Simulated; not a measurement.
C2H9AlOSi can be A, `C[O][Al]([CH3])[SiH3]`, or B, `C[SiH2][Al]([CH3])[OH]`.

Isolated molecules relaxed with PBE0-D4/def2-TZVP; ΔE leaves out vibrations. CBS: MP2 limit from def2 TZ/QZ plus the TZ coupled-cluster correction, frozen cores. Functionals use def2-TZVPP. B3LYP here is the variant with VWN-RPA as its local correlation; programs differ in this. One conformer a species, not always the lowest.

**Question.** Which isomer does CCSD(T)/CBS put lower? Give the gap. (Best estimate.)

**Answer.** The program gave: B, by 93.8 kJ/mol.

**Question.** Give E(B) − E(A) in kJ/mol with HF/def2-TZVPP, PBE-D4, LDA (SPW92), ωB97M-V, CCSD/def2-TZVPP, CCSD(T)/def2-TZVPP, B3LYP. (An estimate is asked.)

**Answer.** Computed: HF/def2-TZVPP -76.4, PBE-D4 -88.7, LDA (SPW92) -86.7, ωB97M-V -90.7, CCSD/def2-TZVPP -88.4, CCSD(T)/def2-TZVPP -89.5, B3LYP -83.5. None reverses the order clearly.

Largest T1 diagnostic: 0.013.

In def2-TZVPP, CCSD(T) changes the Hartree–Fock value by −13.1 kJ/mol (the triples alone add −1.1 kJ/mol) and MP2 changes it by −21.4 kJ/mol. At CCSD(T), def2-SVP lies +25.1 kJ/mol from the extrapolated value and def2-TZVPP +4.2 kJ/mol.

Wall times of runs on species here (14 atoms): PBE-D4/def2-TZVPP single point (2 runs), 3.3 to 4 s each; CCSD(T)/def2-TZVPP single point (2 runs), 7.6 to 8.5 min each. They ran on 4 threads of Intel Xeon Platinum 8259CL. The hosts were shared, and the program was a development build.
